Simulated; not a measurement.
cis-WO2(fmdMe)2 (C₆H₁₄N₄O₂W) was relaxed with PBE-D4 (def2-SVP) in these states: charge +1 doublet, neutral singlet. The geometries follow in no particular order.

In the def2 sets W takes a core potential; there is no spin–orbit coupling.

A:

```xyz
27

W     0.652    1.062   -0.622
O    -0.019    2.135   -1.792
O     2.283    1.556   -0.369
N    -0.969   -0.651   -0.898
C    -2.330   -1.054   -0.680
C    -0.097   -1.356   -1.601
N     1.088   -0.733   -1.688
C     2.234   -1.211   -2.423
H    -2.624   -0.848    0.371
H    -2.505   -2.127   -0.905
H    -3.007   -0.441   -1.317
H    -0.293   -2.345   -2.069
H     2.422   -0.555   -3.301
H     2.081   -2.250   -2.778
H     3.141   -1.158   -1.786
N    -0.430    1.806    1.060
C    -1.109    3.047    1.348
C    -0.244    0.800    1.926
N     0.456   -0.185    1.388
C     0.842   -1.372    2.100
H    -0.379    3.887    1.350
H    -1.615    3.009    2.333
H    -1.847    3.269    0.550
H    -0.643    0.817    2.964
H     0.716   -2.264    1.451
H     0.269   -1.518    3.040
H     1.926   -1.321    2.348
```

B:

Cartesian coordinates in Å:
```
W -1.180 0.267 -0.762
O -1.321 0.266 -2.491
O -2.753 0.654 -0.138
N 1.187 0.496 -0.813
C 2.455 -0.138 -1.023
C 1.031 1.725 -0.400
N -0.263 2.072 -0.232
C -0.717 3.370 0.208
H 2.575 -1.014 -0.346
H 3.311 0.551 -0.843
H 2.537 -0.525 -2.062
H 1.863 2.438 -0.184
H -1.132 3.967 -0.634
H 0.116 3.948 0.662
H -1.520 3.263 0.965
N -0.938 -1.801 -0.542
C -1.117 -2.956 -1.389
C -0.509 -1.843 0.738
N -0.437 -0.666 1.297
C 0.036 -0.423 2.628
H -2.192 -3.217 -1.508
H -0.593 -3.842 -0.968
H -0.711 -2.760 -2.402
H -0.237 -2.805 1.234
H 0.945 0.219 2.613
H 0.292 -1.364 3.167
H -0.728 0.119 3.227
```

Problem. Judge from the bond lengths which geometry belongs to which state (an estimate).

Solution. A is the charge +1 doublet (W1–N7 2.133 Å, W1–N16 2.133 Å, W1–C18 2.714 Å); B is the neutral singlet (W1–N7 2.093 Å, W1–N16 2.093 Å, W1–C18 2.674 Å).

The name describes the singlet; other states may take another shape.

Of two timed runs behind this (PBE-D4/def2-SVP relaxation; inputs of 27 atoms), the shorter took 29 s of wall time and the longer 45 s, on one NVIDIA H100 GPU, with 2 threads of AMD EPYC 7R13. Launch command: `dft run in.yaml --threads 2 --pin off --events-out ev --progress --plain --max-ram 32768MiB --backend cuda --devices 0, --max-vram 18GiB`. The hosts and some GPUs were shared, so the times are rough. The program was a development build.
